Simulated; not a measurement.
Values are calculated unless marked as measured or tabulated.
The plutonium ion Pu48+, configuration [Kr] 4d10.

Code: a radial shooting solver on a logarithmic mesh with Libxc functionals. Model: scalar-relativistic Kohn-Sham, PBEsol, spin-polarised, spherical densities, finite nucleus; Fermi nuclear charge, rms radius 5.8948 fm.

Energy parts (eV):
| part | energy |
|---|---|
| total | -762144.82 |
| kinetic | 910555.80 |
| electron-nucleus | -1828469.91 |
| Hartree | 166362.77 |
| exchange-correlation | -10593.49 |

Orbitals (lengths in bohr, moments of r in powers of bohr):
| orbital | occ. | eigenvalue (eV) | <1/r> |
|---|---|---|---|
| 1s | 2 | -124403.1 | 127.4 |
| 2s | 2 | -25297.05 | 30.05 |
| 2p | 6 | -21271.84 | 24.82 |
| 3s | 2 | -8095.733 | 11.14 |
| 3p | 6 | -6978.048 | 9.682 |
| 3d | 10 | -6050.956 | 8.951 |
| 4s | 2 | -3529.719 | 5.211 |
| 4p | 6 | -3132.037 | 4.650 |
| 4d | 10 | -2767.217 | 4.305 |
| 5s | 0 | -1949.648 | 2.899 |
| 5p | 0 | -1776.919 | 2.648 |

The highest occupied level is 4d at -2767.2 eV. For comparison, the ionisation energy in NIST's Atomic Spectra Database is 2774 eV (theoretical). In exact Kohn-Sham theory the highest level is minus the ionisation energy; the functional's error, spin-orbit coupling or QED terms that a run lacks, the filling of open shells and the uncertainty of a tabulated value can all part the two. The density falls to 0.001 e/bohr^3 at r = 0.88 bohr. The electron density at the nucleus is 8.007e+06 e/bohr^3 (large components only). Summed over all electrons, <r^2> = 2.356 bohr^2, which gives a Langevin (diamagnetic) susceptibility term of -1.87 x 10^-6 cm^3/mol.

Beside tabulated values, note that scalar-relativistic runs lack spin-orbit coupling.

Cost: the calculation behind this needed 0.2 s on one thread (processor not recorded).
